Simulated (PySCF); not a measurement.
B2F3, charge +1, singlet, geometry from GFN2-xTB (a state made from the parent by changing its charge); PBE/3-21G, optimisation and frequencies (PySCF).

The PySCF input:
```python
from pyscf import gto, scf, dft
from pyscf.geomopt import geometric_solver
from pyscf.hessian import thermo

mol = gto.M(
    atom='''
F     2.318897   -0.221647    0.004226
B     1.119093   -0.106966    0.002040
B    -0.656596    0.062759   -0.001197
F    -1.182620    1.227023    0.116150
F    -1.393220   -0.980816   -0.120844
''',
    basis='3-21g',
    charge=1,
    spin=0,
    verbose=3,
)

def method(m):
    mf = dft.RKS(m)
    mf.xc = 'pbe'
    return mf

conv, mol_eq = geometric_solver.kernel(method(mol), maxsteps=100, convergence_set='GAU_TIGHT')
print('optimisation converged:', conv)
print(mol_eq.tostring(format='xyz'))
mf = method(mol_eq)
mf.kernel()
hess = mf.Hessian().kernel()
freq = thermo.harmonic_analysis(mf.mol, hess)
print('frequencies / cm-1', freq['freq_wavenumber'].round(1))
th = thermo.thermo(mf, freq['freq_au'], 298.15, 101325)
thermo.dump_thermo(mf.mol, th)
```

What does PySCF print? Leave out banner, timings and long lists.


```
Custom engine selected.
Bonds will be generated from interatomic distances less than 1.20 times sum of covalent radii
15 internal coordinates being used (instead of 15 Cartesians)
Internal coordinate system (atoms numbered from 1):
Distance 1-2
Distance 2-3
Distance 3-4
Distance 3-5
Angle 2-3-5
Angle 4-3-5
LinearAngleX 1-2-3
LinearAngleY 1-2-3
Out-of-Plane 3-2-4-5
Translation-X 1-5
Translation-Y 1-5
Translation-Z 1-5
Rotation-A 1-5
Rotation-B 1-5
Rotation-C 1-5
<class 'geometric.internal.Distance'> : 4
<class 'geometric.internal.Angle'> : 2
<class 'geometric.internal.LinearAngle'> : 2
<class 'geometric.internal.OutOfPlane'> : 1
<class 'geometric.internal.TranslationX'> : 1
<class 'geometric.internal.TranslationY'> : 1
<class 'geometric.internal.TranslationZ'> : 1
<class 'geometric.internal.RotationA'> : 1
<class 'geometric.internal.RotationB'> : 1
<class 'geometric.internal.RotationC'> : 1
> ===== Optimization Info: ====
> Job type: Energy minimization
> Maximum number of optimization cycles: 100
> Initial / maximum trust radius (Angstrom): 0.100 / 0.300
> Convergence Criteria:
> Will converge when all 5 criteria are reached:
>  |Delta-E| < 1.00e-06
>  RMS-Grad  < 1.00e-05
>  Max-Grad  < 1.50e-05
>  RMS-Disp  < 4.00e-05
>  Max-Disp  < 6.00e-05
> === End Optimization Info ===

Geometry optimization cycle 1
Cartesian coordinates (Angstrom)
 Atom        New coordinates             dX        dY        dZ
   F   2.318897  -0.221647   0.004226    0.000000  0.000000  0.000000
   B   1.119093  -0.106966   0.002040    0.000000  0.000000  0.000000
   B  -0.656596   0.062759  -0.001197    0.000000  0.000000  0.000000
   F  -1.182620   1.227023   0.116150    0.000000  0.000000  0.000000
   F  -1.393220  -0.980816  -0.120844    0.000000  0.000000  0.000000

WARN: Mole.unit (angstrom) is changed to Bohr

converged SCF energy = -346.755213607876
--------------- RKS_Scanner gradients ---------------
         x                y                z
0 F    -0.1103103035     0.0105218237    -0.0002061555
1 B     0.1249550917    -0.0119441887     0.0002284342
2 B    -0.0529403822     0.0050573531    -0.0000920854
3 F     0.0134765679    -0.0596268128    -0.0063859845
4 F     0.0247688610     0.0564494801     0.0061369304
----------------------------------------------
cycle 1: E = -346.755213608  dE = -346.755  norm(grad) = 0.196161
Step    0 : Gradient = 8.773e-02/1.255e-01 (rms/max) Energy = -346.7552136079
[...]
Geometry optimization cycle 2
Cartesian coordinates (Angstrom)
 Atom        New coordinates             dX        dY        dZ
   F   2.316393  -0.190672   0.007882   -0.002504  0.030975  0.003656
   B   1.057175  -0.098000   0.003310   -0.061918  0.008966  0.001270
   B  -0.668129   0.029477  -0.002343   -0.011533 -0.033282 -0.001146
   F  -1.088868   1.281137   0.130967    0.093752  0.054114  0.014817
   F  -1.408362  -1.065806  -0.122567   -0.015142 -0.084990 -0.001723
converged SCF energy = -346.768646339157
--------------- RKS_Scanner gradients ---------------
         x                y                z
0 F    -0.0180703676     0.0002187135    -0.0002254422
1 B     0.0195726087     0.0030618113     0.0007468395
2 B    -0.0110512381     0.0020680022    -0.0004436621
3 F     0.0074357982    -0.0047619592    -0.0002270590
4 F     0.0022708591    -0.0005660129     0.0000771055
----------------------------------------------
cycle 2: E = -346.768646339  dE = -0.0134327  norm(grad) = 0.030492
Step    1 : Displace = 7.111e-02/1.136e-01 (rms/max) Trust = 1.000e-01 (=) Grad = 1.364e-02/1.982e-02 (rms/max) E (change) = -346.7686463392 (-1.343e-02) Quality = 0.986
[...]
Geometry optimization cycle 3
Cartesian coordinates (Angstrom)
 Atom        New coordinates             dX        dY        dZ
   F   2.331621  -0.217568   0.001090    0.015228 -0.026896 -0.006792
   B   1.060395  -0.111255   0.005693    0.003220 -0.013254  0.002383
   B  -0.654212   0.051889   0.015205    0.013917  0.022412  0.017548
[...]
Step    8 : Displace = 4.549e-03/5.924e-03 (rms/max) Trust = 4.922e-03 (-) Grad = 9.917e-04/1.605e-03 (rms/max) E (change) = -346.7693962355 (+3.555e-06) Quality = -0.185
converged SCF energy = -346.769406592817
Step    9 : Displace = 2.414e-03/3.773e-03 (rms/max) Trust = 2.275e-03 (-) Grad = 5.709e-04/8.727e-04 (rms/max) E (change) = -346.7694065928 (-1.036e-05) Quality = 1.013
converged SCF energy = -346.769411846134
Step   10 : Displace = 3.160e-03/4.814e-03 (rms/max) Trust = 3.217e-03 (+) Grad = 2.433e-04/3.857e-04 (rms/max) E (change) = -346.7694118461 (-5.253e-06) Quality = 0.708
converged SCF energy = -346.76941295773
Step   11 : Displace = 2.049e-03/2.588e-03 (rms/max) Trust = 3.217e-03 (=) Grad = 1.735e-04/2.150e-04 (rms/max) E (change) = -346.7694129577 (-1.112e-06) Quality = 0.910
converged SCF energy = -346.769413408517
Step   12 : Displace = 2.711e-03/3.524e-03 (rms/max) Trust = 4.549e-03 (+) Grad = 1.482e-04/1.877e-04 (rms/max) E (change) = -346.7694134085 (-4.508e-07) Quality = 0.443
converged SCF energy = -346.76941331959
Step   13 : Displace = 1.926e-03/2.508e-03 (rms/max) Trust = 4.549e-03 (=) Grad = 7.085e-05/1.032e-04 (rms/max) E (change) = -346.7694133196 (+8.893e-08) Quality = -0.174
converged SCF energy = -346.769413255677
Step   14 : Displace = 3.822e-04/5.341e-04 (rms/max) Trust = 9.631e-04 (-) Grad = 2.144e-05/3.621e-05 (rms/max) E (change) = -346.7694132557 (+6.391e-08) Quality = -0.810
converged SCF energy = -346.769413248998
[...]
----------------------------------------------
cycle 16: E = -346.769413249  dE = 6.67939e-09  norm(grad) = 0.000229044
Step   15 : Displace = 8.681e-05/1.088e-04 (rms/max) Trust = 1.911e-04 (-) Grad = 9.063e-06/1.107e-05 (rms/max) E (change) = -346.7694132490 (+6.679e-09) Quality = -0.512
[...]
Geometry optimization cycle 17
Cartesian coordinates (Angstrom)
 Atom        New coordinates             dX        dY        dZ
   F   2.288678  -0.214817  -0.007128   -0.000374  0.000312 -0.000005
   B   1.014860  -0.142370   0.017387   -0.000391 -0.000096  0.000094
   B  -0.701301  -0.042106   0.050909   -0.000448 -0.000813  0.000401
   F  -1.242066   1.167047   0.192645   -0.000920 -0.001037  0.000523
   F  -1.389782  -1.176542  -0.066128    0.000011 -0.001095  0.000455
converged SCF energy = -346.769413241196
--------------- RKS_Scanner gradients ---------------
         x                y                z
0 F     0.0000046482     0.0000580366     0.0000634979
1 B     0.0000112627     0.0000813973     0.0000147070
2 B    -0.0000042248     0.0000954610    -0.0000063083
3 F     0.0000081165     0.0001084221    -0.0000628205
4 F    -0.0000145719     0.0001109682    -0.0000300993
----------------------------------------------
cycle 17: E = -346.769413241  dE = 7.80125e-09  norm(grad) = 0.000229697
Step   16 : Displace = 4.425e-05/7.186e-05 (rms/max) Trust = 4.340e-05 (-) Grad = 8.375e-06/1.061e-05 (rms/max) E (change) = -346.7694132412 (+7.801e-09) Quality = -0.754
[...]
Geometry optimization cycle 18
Cartesian coordinates (Angstrom)
 Atom        New coordinates             dX        dY        dZ
   F   2.288662  -0.214770  -0.007112   -0.000016  0.000048  0.000017
   B   1.014845  -0.142346   0.017370   -0.000015  0.000025 -0.000017
   B  -0.701303  -0.042123   0.050887   -0.000002 -0.000017 -0.000022
   F  -1.242062   1.167029   0.192659    0.000004 -0.000018  0.000014
   F  -1.389759  -1.176576  -0.066116    0.000022 -0.000034  0.000012
converged SCF energy = -346.769413239559
--------------- RKS_Scanner gradients ---------------
         x                y                z
0 F     0.0000015781     0.0000578198     0.0000638666
1 B     0.0000091107     0.0000826806     0.0000152324
2 B    -0.0000040966     0.0000946750    -0.0000102301
3 F     0.0000110089     0.0001094143    -0.0000611309
4 F    -0.0000125043     0.0001097308    -0.0000287219
----------------------------------------------
cycle 18: E = -346.76941324  dE = 1.63766e-09  norm(grad) = 0.000229156
Step   17 : Displace = 2.423e-05/3.058e-05 (rms/max) Trust = 2.170e-05 (-) Grad = 5.952e-06/8.334e-06 (rms/max) E (change) = -346.7694132396 (+1.638e-09) Quality = -1.068
[...]
Converged! =D

optimisation converged: True
5
XYZ from PySCF
F           2.28866175       -0.21476972       -0.00711156
B           1.01484525       -0.14234558        0.01736966
B          -0.70130288       -0.04212288        0.05088673
F          -1.24206170        1.16702902        0.19265912
F          -1.38975940       -1.17657569       -0.06611601
converged SCF energy = -346.76941323956
frequencies / cm-1 [ 106.4  243.4  357.3  453.8  586.7  593.4 1181.3 1586.1 1685.3]
temperature 298.1500 [K]
pressure 101325.00 [Pa]
Rotational constants [GHz] 9.53238 2.77191 2.14745
Symmetry number 1
Zero-point energy (ZPE) 0.01548 [Eh]   40635.553 [J/mol]
                           tot       elec      trans        rot        vib
Entropy [J/mol/K]       306.115      0.000    163.179    109.373     33.563
Cv [J/mol/K]             62.799      0.000     12.472     12.472     37.855
Cp [J/mol/K]             71.113      0.000     20.786     12.472     37.855
Internal energy [J/mol]                      3718.434   3718.434  46377.089
Internal energy [Eh]   -346.74892  -346.76941
Enthalpy [J/mol]                             6197.391   3718.434  46377.089
Enthalpy [Eh]          -346.74797
Gibbs free energy [J/mol]                  -42454.525 -28891.174  36370.347
Gibbs free energy [Eh] -346.78273
```
